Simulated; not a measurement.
Born–Oppenheimer molecular dynamics of CH₁₁BN₂O (16 atoms, charge 0, multiplicity 1). It starts from a rough guess of a transition structure, not a stationary point.

Level of theory: UKS r2SCAN-D4/STO-3G.

* ensemble: NVE (velocity Verlet)
* time step: 0.5 fs
* steps asked: 150
* starting velocities drawn for: 1000 K
* seed: 942836

Frames 1 fs apart, positions in Å, forces in eV/Å.

Velocities at 50.0 fs (Å/ps):

```
B -10.50 -2.07 -1.77
O 5.06 2.38 -17.08
C 3.84 -1.18 14.95
H -3.28 -60.78 -8.94
H 24.19 56.71 -1.82
H -12.20 10.55 -11.37
N -2.90 1.63 -0.42
H -8.40 16.01 -16.09
N -2.52 -0.73 4.09
H -5.46 8.39 -12.07
H 17.95 -2.86 6.57
H 6.22 0.35 64.58
H 49.29 31.87 5.87
H 3.26 10.27 -4.11
H 22.21 -19.13 41.28
H -31.96 -65.33 -2.98
```

```xyz
16
Properties=species:S:1:pos:R:3:forces:R:3 time_fs=50.0 energy_less_start_eV=0.006 T=999
B 0.780 0.912 0.421 -0.60 0.35 -1.93
O 1.030 -0.351 -0.308 -0.36 -2.60 -0.91
C 0.734 -0.242 -1.804 0.83 2.53 2.27
H 1.123 0.850 1.534 0.40 0.03 0.20
H 1.054 1.756 -0.297 1.22 1.52 0.03
H -1.178 0.026 0.931 1.43 -0.02 -0.27
N -0.820 1.108 0.511 -5.47 0.12 1.47
H 0.141 -1.346 0.494 -0.28 0.83 0.38
N -0.734 -1.408 1.210 -1.53 0.32 -1.56
H 1.591 0.285 -2.295 -0.35 -0.19 0.18
H -0.145 0.407 -1.891 -0.32 0.26 -0.55
H 0.530 -1.131 -2.377 -0.01 -1.62 0.26
H -1.263 1.855 1.218 1.70 -1.53 -1.31
H -1.490 1.294 -0.355 2.06 -0.38 1.14
H -0.427 -1.562 2.207 -0.17 -0.53 -0.53
H -1.441 -2.169 0.872 1.46 0.93 1.14
16
Properties=species:S:1:pos:R:3:forces:R:3 time_fs=51.0 energy_less_start_eV=-0.026 T=1018
B 0.769 0.910 0.419 0.20 1.22 -2.68
O 1.035 -0.350 -0.325 -0.40 -2.16 -0.14
C 0.738 -0.242 -1.788 1.24 3.10 1.93
H 1.122 0.789 1.526 0.29 0.21 0.21
H 1.084 1.819 -0.297 0.63 0.09 1.00
H -1.183 0.036 0.919 1.27 -0.13 0.03
N -0.825 1.109 0.511 -4.60 0.17 1.35
H 0.131 -1.327 0.480 -0.22 0.56 0.49
N -0.737 -1.409 1.213 -2.09 -0.85 -0.69
H 1.584 0.292 -2.306 -0.40 -0.42 0.29
H -0.129 0.406 -1.887 -0.75 0.40 -0.60
H 0.536 -1.139 -2.312 -0.16 -2.23 -0.36
H -1.206 1.879 1.218 1.29 -1.59 -1.27
H -1.477 1.303 -0.354 1.78 -0.26 0.99
H -0.406 -1.583 2.244 -0.56 -0.24 -2.04
H -1.465 -2.228 0.875 2.49 2.12 1.49
16
Properties=species:S:1:pos:R:3:forces:R:3 time_fs=52.0 energy_less_start_eV=-0.111 T=1065
B 0.759 0.909 0.414 1.00 1.72 -2.78
O 1.040 -0.349 -0.342 -0.42 -1.58 0.83
C 0.743 -0.240 -1.771 0.98 2.65 0.92
H 1.123 0.731 1.520 0.11 0.43 0.02
H 1.119 1.882 -0.288 0.06 -1.05 1.57
H -1.177 0.045 0.907 0.97 -0.25 0.33
N -0.833 1.111 0.512 -2.91 -0.34 1.26
H 0.119 -1.302 0.470 -0.16 0.26 0.56
N -0.741 -1.410 1.216 -2.07 -1.29 -0.13
H 1.573 0.295 -2.314 -0.27 -0.53 0.29
H -0.120 0.408 -1.889 -0.93 0.35 -0.59
H 0.541 -1.168 -2.251 -0.12 -1.81 -0.47
H -1.137 1.889 1.205 0.64 -1.15 -0.77
H -1.448 1.309 -0.344 1.07 -0.03 0.31
H -0.391 -1.607 2.262 -0.72 0.04 -2.75
H -1.465 -2.268 0.892 2.75 2.60 1.40
16
Properties=species:S:1:pos:R:3:forces:R:3 time_fs=53.0 energy_less_start_eV=-0.245 T=1138
B 0.749 0.910 0.406 1.74 1.77 -2.34
O 1.044 -0.350 -0.359 -0.40 -0.90 1.98
C 0.749 -0.235 -1.753 0.10 1.35 -0.56
H 1.125 0.676 1.514 -0.11 0.68 -0.27
H 1.155 1.935 -0.265 -0.40 -1.79 1.75
H -1.161 0.052 0.898 0.60 -0.38 0.59
N -0.842 1.113 0.514 -0.78 -1.40 1.21
H 0.106 -1.274 0.466 -0.14 -0.04 0.59
N -0.747 -1.412 1.219 -1.63 -1.11 0.03
H 1.560 0.293 -2.320 0.03 -0.52 0.18
H -0.120 0.413 -1.897 -0.82 0.08 -0.51
H 0.544 -1.214 -2.193 0.06 -0.54 -0.28
H -1.062 1.887 1.186 -0.08 -0.22 0.13
H -1.408 1.315 -0.331 0.06 0.30 -0.81
H -0.382 -1.630 2.253 -0.64 0.28 -2.69
H -1.439 -2.282 0.922 2.41 2.47 1.01
16
Properties=species:S:1:pos:R:3:forces:R:3 time_fs=54.0 energy_less_start_eV=-0.276 T=1154
B 0.741 0.913 0.397 2.36 1.46 -1.61
O 1.048 -0.351 -0.375 -0.34 -0.22 3.25
C 0.755 -0.230 -1.735 -1.06 -0.10 -2.13
H 1.127 0.629 1.505 -0.30 0.92 -0.52
H 1.188 1.972 -0.224 -0.74 -2.16 1.63
H -1.139 0.055 0.894 0.18 -0.46 0.76
N -0.853 1.113 0.516 1.02 -2.59 1.08
H 0.091 -1.247 0.468 -0.16 -0.33 0.60
N -0.754 -1.415 1.222 -0.75 -0.09 -0.20
H 1.547 0.287 -2.324 0.39 -0.43 0.02
H -0.128 0.420 -1.909 -0.49 -0.31 -0.34
H 0.548 -1.265 -2.138 0.24 0.86 -0.18
H -0.987 1.884 1.167 -0.63 0.84 1.08
H -1.367 1.324 -0.325 -0.83 0.61 -1.83
H -0.379 -1.651 2.220 -0.28 0.44 -1.85
H -1.390 -2.274 0.962 1.39 1.54 0.27
16
Properties=species:S:1:pos:R:3:forces:R:3 time_fs=55.0 energy_less_start_eV=-0.105 T=1059
B 0.735 0.916 0.386 2.79 0.90 -0.77
O 1.052 -0.352 -0.389 -0.26 0.42 4.54
C 0.760 -0.224 -1.719 -2.11 -1.22 -3.59
H 1.125 0.590 1.492 -0.44 1.12 -0.63
H 1.213 1.988 -0.169 -0.92 -2.18 1.28
H -1.116 0.054 0.898 -0.24 -0.45 0.81
N -0.863 1.112 0.520 1.86 -2.94 0.68
H 0.075 -1.223 0.475 -0.17 -0.55 0.52
N -0.762 -1.418 1.225 0.56 2.10 -0.80
H 1.537 0.276 -2.328 0.68 -0.30 -0.14
H -0.140 0.423 -1.924 -0.09 -0.65 -0.13
H 0.554 -1.308 -2.085 0.32 1.85 -0.32
H -0.918 1.889 1.159 -0.90 1.29 1.43
H -1.335 1.339 -0.337 -1.10 0.67 -1.89
H -0.378 -1.668 2.169 0.44 0.47 -0.19
H -1.329 -2.252 1.004 -0.41 -0.52 -0.80
16
Properties=species:S:1:pos:R:3:forces:R:3 time_fs=56.0 energy_less_start_eV=0.284 T=847
B 0.732 0.921 0.374 2.90 0.10 0.10
O 1.056 -0.353 -0.400 -0.16 0.98 5.72
C 0.764 -0.220 -1.706 -2.77 -1.88 -4.85
H 1.119 0.561 1.472 -0.48 1.22 -0.55
H 1.230 1.983 -0.101 -0.90 -1.80 0.73
H -1.095 0.049 0.910 -0.62 -0.35 0.73
N -0.871 1.109 0.524 1.90 -1.99 0.06
H 0.057 -1.204 0.487 -0.09 -0.70 0.31
N -0.769 -1.420 1.228 1.69 4.92 -1.59
H 1.534 0.262 -2.333 0.78 -0.21 -0.21
H -0.153 0.420 -1.941 0.24 -0.86 0.08
H 0.564 -1.334 -2.035 0.28 2.27 -0.63
H -0.858 1.905 1.164 -1.05 0.72 0.91
H -1.312 1.359 -0.365 -0.76 0.39 -0.78
H -0.374 -1.680 2.117 1.40 0.35 1.88
H -1.272 -2.235 1.038 -2.39 -3.16 -1.90
16
Properties=species:S:1:pos:R:3:forces:R:3 time_fs=57.0 energy_less_start_eV=0.598 T=676
B 0.731 0.925 0.362 2.61 -0.97 0.94
O 1.060 -0.354 -0.407 -0.06 1.45 6.59
C 0.765 -0.217 -1.697 -2.89 -2.09 -5.81
H 1.109 0.544 1.448 -0.44 1.19 -0.26
H 1.238 1.962 -0.026 -0.63 -0.97 0.03
H -1.080 0.040 0.928 -0.91 -0.17 0.55
N -0.878 1.105 0.528 1.81 -0.41 -0.50
H 0.039 -1.192 0.502 0.17 -0.75 -0.08
N -0.775 -1.418 1.229 1.53 5.67 -1.98
H 1.539 0.246 -2.340 0.67 -0.17 -0.15
H -0.164 0.409 -1.957 0.44 -0.88 0.24
H 0.576 -1.338 -1.992 0.16 2.13 -1.05
H -0.808 1.927 1.177 -1.25 -0.34 0.00
H -1.296 1.383 -0.402 -0.29 -0.06 0.71
H -0.356 -1.689 2.082 1.98 0.27 3.05
H -1.236 -2.247 1.055 -2.89 -3.89 -2.29
16
Properties=species:S:1:pos:R:3:forces:R:3 time_fs=58.0 energy_less_start_eV=0.639 T=649
B 0.732 0.929 0.351 1.91 -2.30 1.65
O 1.064 -0.353 -0.411 0.01 1.82 6.97
C 0.764 -0.215 -1.693 -2.49 -1.87 -6.29
H 1.095 0.539 1.421 -0.32 1.02 0.21
H 1.240 1.931 0.048 -0.11 0.29 -0.72
H -1.074 0.029 0.952 -1.08 0.03 0.29
N -0.884 1.100 0.531 1.86 0.91 -0.82
H 0.022 -1.187 0.516 0.57 -0.71 -0.59
N -0.780 -1.412 1.229 0.41 3.05 -1.24
H 1.549 0.229 -2.348 0.38 -0.16 0.02
H -0.171 0.390 -1.971 0.46 -0.72 0.32
H 0.589 -1.322 -1.958 -0.04 1.46 -1.48
H -0.769 1.947 1.191 -1.47 -1.22 -0.73
H -1.284 1.407 -0.431 -0.03 -0.47 1.82
H -0.320 -1.695 2.075 1.53 0.48 2.32
H -1.227 -2.294 1.050 -1.60 -1.63 -1.73
16
Properties=species:S:1:pos:R:3:forces:R:3 time_fs=59.0 energy_less_start_eV=0.736 T=595
B 0.735 0.930 0.342 0.99 -3.52 2.12
O 1.067 -0.352 -0.410 0.01 2.04 6.77
C 0.761 -0.216 -1.693 -1.66 -1.26 -6.16
H 1.078 0.543 1.397 -0.14 0.73 0.78
H 1.241 1.904 0.117 0.50 1.65 -1.36
H -1.078 0.019 0.978 -1.08 0.25 -0.02
N -0.889 1.095 0.534 2.00 1.54 -0.89
H 0.011 -1.189 0.524 0.92 -0.58 -1.04
N -0.785 -1.404 1.228 -0.18 -0.33 0.20
H 1.563 0.210 -2.356 0.01 -0.13 0.20
H -0.173 0.363 -1.982 0.30 -0.40 0.30
H 0.602 -1.293 -1.939 -0.27 0.30 -1.85
H -0.745 1.955 1.198 -1.60 -1.60 -1.04
H -1.272 1.427 -0.444 -0.02 -0.71 2.29
H -0.269 -1.696 2.090 0.31 0.83 0.52
H -1.234 -2.356 1.029 -0.10 1.20 -0.83
16
Properties=species:S:1:pos:R:3:forces:R:3 time_fs=60.0 energy_less_start_eV=0.931 T=491
B 0.739 0.929 0.335 0.30 -3.97 2.27
O 1.071 -0.349 -0.405 -0.09 2.02 5.98
C 0.757 -0.217 -1.699 -0.59 -0.46 -5.41
H 1.059 0.554 1.379 0.04 0.38 1.33
H 1.247 1.891 0.172 0.83 2.40 -1.70
H -1.092 0.012 1.004 -0.93 0.44 -0.35
N -0.892 1.092 0.537 2.14 1.40 -0.72
H 0.008 -1.196 0.523 0.97 -0.38 -1.18
N -0.789 -1.397 1.227 0.07 -2.49 1.22
H 1.578 0.190 -2.362 -0.31 -0.05 0.35
H -0.173 0.334 -1.990 -0.02 0.03 0.20
H 0.612 -1.261 -1.937 -0.47 -1.11 -2.09
H -0.736 1.948 1.194 -1.58 -1.45 -0.92
H -1.260 1.439 -0.435 -0.23 -0.74 2.08
H -0.216 -1.690 2.110 -0.90 1.04 -1.01
H -1.241 -2.408 1.000 0.77 2.93 -0.05
16
Properties=species:S:1:pos:R:3:forces:R:3 time_fs=61.0 energy_less_start_eV=0.950 T=481
B 0.743 0.924 0.329 0.16 -3.20 2.34
O 1.075 -0.345 -0.397 -0.27 1.74 4.68
C 0.752 -0.218 -1.708 0.44 -0.03 -4.25
H 1.041 0.569 1.375 0.19 0.09 1.66
H 1.260 1.901 0.211 0.61 2.03 -1.78
H -1.115 0.008 1.027 -0.65 0.55 -0.69
N -0.894 1.090 0.539 2.24 0.49 -0.34
H 0.014 -1.207 0.511 0.60 -0.14 -0.93
N -0.794 -1.391 1.227 0.81 -3.27 1.33
H 1.589 0.170 -2.365 -0.52 0.10 0.39
H -0.173 0.304 -1.996 -0.42 0.50 0.06
H 0.618 -1.239 -1.955 -0.56 -2.12 -2.05
H -0.742 1.928 1.183 -1.40 -0.76 -0.36
H -1.250 1.445 -0.406 -0.63 -0.54 1.22
H -0.171 -1.673 2.121 -1.70 1.00 -1.80
H -1.242 -2.433 0.971 1.08 3.57 0.51
```

Of the whole run (75 fs, mean temperature of the second half 822 K): The conserved energy stayed within 0.8 meV per atom of its start (net change 0.49 meV per atom), so the integration is sound. A run of 0.075 ps of so small a system gives no equilibrium averages. The orbitals stay closed-shell, which can raise the energy where a bond breaks towards radicals; this wasn't checked here. Limits of this set-up: minimal basis.

The run took 19 min on 1 thread of Arm Neoverse V1, on a shared host, peak memory 0.19 GiB.
